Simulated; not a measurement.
The francium ion Fr67+, configuration [Ar] 3d2.

Method: non-relativistic Kohn-Sham, TPSS, spin-polarised, spherical densities, point nucleus; open shells are filled with parallel spins first (spin-orbit coupling, left out, can overturn this in heavy ions); meta-GGA in the generalised Kohn-Sham scheme; relativity is left out, which matters for an element this heavy; computed with a radial shooting solver on a logarithmic mesh with Libxc functionals.

Energy parts (eV):
part                       energy
total                  -478016.26
kinetic                 477988.67
electron-nucleus      -1002240.33
Hartree                  51862.98
exchange-correlation     -5627.58

Orbitals (lengths in bohr, moments of r in powers of bohr; <r^-3> diverges for s and p1/2; r(max) is where P^2 peaks; r(90%) holds 90 % of the orbital's charge):
orbital  occ.  eigenvalue (eV)  r(90%)   r(max)      <r>  <r^-3>
1s up       1        -94621.42  0.0309  0.01154  0.01738       -
1s down     1        -94621.36  0.0309  0.01154  0.01738       -
2s up       1        -20322.11   0.111  0.06229  0.07232       -
2s down     1        -20307.00   0.110  0.06228  0.07229       -
2p up       3        -19835.02  0.0982  0.04826  0.06104   23930
2p down     3        -19823.88  0.0981  0.04824  0.06100   23960
3s up       1        -8142.662   0.248   0.1632   0.1715       -
3s down     1        -8129.368   0.248   0.1633   0.1717       -
3p up       3        -7942.392   0.239   0.1525   0.1618    6152
3p down     3        -7926.902   0.239   0.1526   0.1620    6126
3d up       2        -7618.878   0.211   0.1178   0.1390    1126
3d down     0        -7597.616   0.211   0.1179   0.1392    1124

The highest occupied level is 3d up at -7618.9 eV. Spin moment in Bohr magnetons: 2. The spin density at the nucleus is -7.86 e/bohr^3 (1s -0.76, 2s -31.03, 3s 23.93).

Timing: the calculation behind this took 0.09 s on one thread (processor not recorded).
